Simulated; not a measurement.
Ti(C5H4Me)Br3 (C6H7Br3Ti). Total charge 0; singlet. Geometry r2SCAN-D4/def2-SVP; atoms count from 1.

```xyz
17

Ti    0.083   -0.136   -1.462
C     0.100   -0.216    0.895
C     0.692   -1.389    1.605
C     0.787    0.970    0.498
C    -0.126    1.817   -0.177
C    -1.394    1.172   -0.190
C    -1.256   -0.071    0.476
H     0.145   -2.313    1.367
H     0.643   -1.239    2.697
H     1.748   -1.529    1.331
H     1.849    1.164    0.648
H     0.109    2.772   -0.648
H    -2.297    1.546   -0.672
H    -2.037   -0.819    0.605
Br   -0.916   -2.270   -1.802
Br    2.403   -0.568   -1.780
Br   -0.534    1.108   -3.389
```

Single mean-field runs in def2-TZVP are fitted with def2-universal-jkfit.

(1) Estimate the Mulliken populations from the PBE0/def2-TZVP orbitals of the program.

(2) And the Mayer bond orders between bonded heavy atoms (over 0.3)?

Results:

(1) 
| atom | charge (e) | d electrons |
| --- | --- | --- |
| Ti1 | 0.55 | 2.45 |
| C2 | 0.10 | – |
| C3 | -0.41 | – |
| C4 | -0.15 | – |
| C5 | -0.10 | – |
| C6 | -0.10 | – |
| C7 | -0.14 | – |
| H8 | 0.15 | – |
| H9 | 0.15 | – |
| H10 | 0.15 | – |
| H11 | 0.17 | – |
| H12 | 0.16 | – |
| H13 | 0.16 | – |
| H14 | 0.17 | – |
| Br15 | -0.29 | – |
| Br16 | -0.29 | – |
| Br17 | -0.28 | – |
Mulliken values and Mayer orders depend strongly on the basis.

(2) Ti1–C2 0.35 (2.36 Å); Ti1–C4 0.36 (2.36 Å); Ti1–C5 0.36 (2.35 Å); Ti1–C6 0.36 (2.35 Å); Ti1–C7 0.36 (2.36 Å); Ti1–Br15 1.15 (2.38 Å); Ti1–Br16 1.15 (2.38 Å); Ti1–Br17 1.18 (2.38 Å); C2–C3 0.97 (1.49 Å); C2–C4 1.21 (1.43 Å); C2–C7 1.21 (1.43 Å); C4–C5 1.27 (1.42 Å); C5–C6 1.24 (1.42 Å); C6–C7 1.27 (1.42 Å).
